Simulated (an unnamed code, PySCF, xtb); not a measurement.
Constitutional and geometric isomers with formula H6N2Si2. Isolated molecules, 0 K electronic values unless said otherwise. One relaxed conformer stands for each flexible species; it need not be the lowest. Strings in code marks are SMILES.

Quantity: electronic energy of isomers of H6N2Si2 relative to `N/[SiH]=N/[SiH3]`, in kcal/mol. The restricted reference of `[H]/N=[SiH]/[SiH2]N` is unstable towards unrestricted orbitals.

Level 1: frozen-core CCSD(T)/cc-pVTZ // PBE-D3(BJ)/def2-TZVP (unnamed code)
Level 2: PBE-D3(BJ)/def2-TZVP (PySCF)
Level 3: frozen-core MP2/cc-pVTZ // PBE-D3(BJ)/def2-TZVP (unnamed code)
Level 4: GFN2-xTB (xtb)

```
species                 level 1  level 2  level 3  level 4
----------------------  -------  -------  -------  -------
`[H]/N=[Si](/N)[SiH3]`     19.2     14.6     21.5     26.2
`N[SiH2]N=[SiH2]`          8.75     9.40     9.05     1.78
`[H]/N=[SiH]/[SiH2]N`      27.9     24.7     30.7     26.4
```
